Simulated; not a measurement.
Reaction (ligand exchange at a Y–C bond): `[CH3][Y]([NH2])[NH2]` + CH₃OH → `C[O][Y]([NH2])[NH2]` + CH₄

Isolated molecules relaxed with PBE0-D4/def2-TZVP; ΔE leaves out vibrations. CBS: MP2 limit from def2 TZ/QZ plus the TZ coupled-cluster correction, frozen cores. This one scheme is used for every species. Functionals use def2-TZVPP. B3LYP here is the variant with VWN-RPA as its local correlation; programs differ in this. Elements past krypton have def2 core potentials. For Y outer-core shells are correlated without core-valence functions, which leaves a few kJ/mol of doubt a bond. Each species was taken in one conformer, which may not be the lowest.

`[CH3][Y]([NH2])[NH2]`:

Cartesian coordinates in Å:
```
C 1.955 -0.430 0.567
Y -0.283 0.070 -0.063
N -0.722 1.943 -1.009
N -1.828 -1.375 0.283
H 2.024 -1.063 1.463
H 2.563 0.462 0.771
H 2.489 -0.979 -0.223
H -1.620 2.278 -1.338
H -0.056 2.679 -1.218
H -1.711 -2.286 0.715
H -2.812 -1.299 0.054
```

CH₃OH:

Cartesian coordinates in Å:
```
C 0.016 0.224 -0.276
O 0.474 -0.463 0.866
H 0.832 0.865 -0.612
H -0.851 0.861 -0.061
H -0.243 -0.455 -1.097
H -0.229 -1.033 1.181
```

`C[O][Y]([NH2])[NH2]`:

```xyz
12

C     2.036   -0.005   -1.711
O     0.975    0.003   -0.822
Y    -0.575    0.003    0.484
N    -0.515   -1.211    2.266
N    -2.320    1.217    0.116
H     2.659   -0.902   -1.588
H     1.688    0.014   -2.753
H     2.686    0.868   -1.567
H    -1.235   -1.280    2.977
H     0.232   -1.826    2.569
H    -3.144    1.288    0.702
H    -2.487    1.832   -0.672
```

CH₄:

Cartesian coordinates in Å:
```
C 0.000 0.000 0.000
H 0.254 0.906 -0.550
H -0.912 0.167 0.573
H 0.815 -0.253 0.678
H -0.157 -0.819 -0.701
```

Q: Is it downhill or uphill in electronic energy at CCSD(T)/CBS, and by how much? (An estimate is asked.)

A: The calculation gave: Downhill: ΔE = -49.2 kcal/mol.

Q: What do these levels give: LDA (SPW92), PBE0-D4, r2SCAN0-D4, BLYP, r2SCAN, B3LYP, BHLYP, CCSD/def2-SVP, CCSD/def2-TZVPP, CCSD(T)/def2-TZVPP, HF/def2-QZVPP, SCS-MP2/def2-QZVPP? (Best estimate.)

A: the program gave: LDA (SPW92) -48.8, PBE0-D4 -48.1, r2SCAN0-D4 -49.3, BLYP -50.5, r2SCAN -49.8, B3LYP -50.4, BHLYP -50.7, CCSD/def2-SVP -56.7, CCSD/def2-TZVPP -49.3, CCSD(T)/def2-TZVPP -49.4, HF/def2-QZVPP -50.6, SCS-MP2/def2-QZVPP -50.9 kcal/mol.

Largest T1 diagnostic among the species: 0.013.

Leaving LDA and LC-ωPBE aside and taking each functional with its dispersion term where it has one, the values, not all of them listed here, spread over 3.4 kcal/mol, from CAM-B3LYP-D4 to HSE06-D4. At CCSD(T), def2-SVP lies −7.8 kcal/mol from the extrapolated value and def2-TZVPP −0.2 kcal/mol.

Wall times of runs on species here (5 to 12 atoms): PBE0-D4/def2-TZVPP single point (4 runs), 0.25 to 8.5 s each on 2 to 4 threads; B3LYP-D4/def2-TZVPP single point (4 runs), 0.4 to 15 s each on 2 to 4 threads; CCSD(T)/def2-SVP single point (4 runs), 0.2 to 41 s each on 2 to 4 threads; PBE0-D4/def2-TZVP relaxation (4 runs), 0.85 s to 3.3 min each on 2 to 4 threads; MP2/def2-QZVPP single point (2 runs), 16 to 82 s each on 4 threads; CCSD(T)/def2-TZVPP single point (4 runs), 0.55 s to 13 min each on 2 to 4 threads. They ran on AMD EPYC or Arm Neoverse V1 (where recorded). Some hosts were shared with other jobs. The program was a development build.
